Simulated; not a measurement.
Task: The table gives one normalised radial function P(r) = r R(r) (large component) of Md1.9+ in [Rn] 5f13 7s0.1 (r in bohr). Method: Dirac Kohn-Sham, PBE, spin-unpolarised, spherical densities, point nucleus; open shells are shared between the two j in proportion to 2j + 1; computed with a radial shooting solver on a logarithmic mesh with Libxc functionals.

r           P
0.002049   0.0002
0.003284   0.0007
0.005266   0.0026
0.00851    0.0096
0.01364    0.0318
0.02187    0.0959
0.03506    0.2450
0.05622    0.4730
0.09012    0.5247
0.1445    -0.0562
0.2316    -0.7722
0.3714    -0.0190
0.5954     1.2872
0.9622     0.9461
1.543      0.2057
2.473      0.0120
3.965      0.0001
6.356      0.0000
10.19      0.0000

Which n and l does it have? It may be an empty orbital.

Result: n = 5, l = 2: the number of nodes gives n - l - 1 = 2, the rise at small r points to l (this Dirac orbital starts as r^gamma with gamma = sqrt((l + 1)^2 - (Z/c)^2) = 2.91; the j = 5/2 orbital of l + 1 starts with the same power, but with a smaller coefficient, and then steepens), and the extent must fit the shell. The curve is that of 5d5/2; the two j differ most near the nucleus, where j = l - 1/2 has the larger amplitude, and in heavy atoms j = l - 1/2 is also the more compact. 5d5/2: eigenvalue -148.68 eV, 2 radial nodes at r = 0.140, 0.374 bohr, <r> = 0.742 bohr, 90 % of the charge inside 1.08 bohr.

The calculation behind this took 0.31 s of wall time on one thread (processor not recorded).
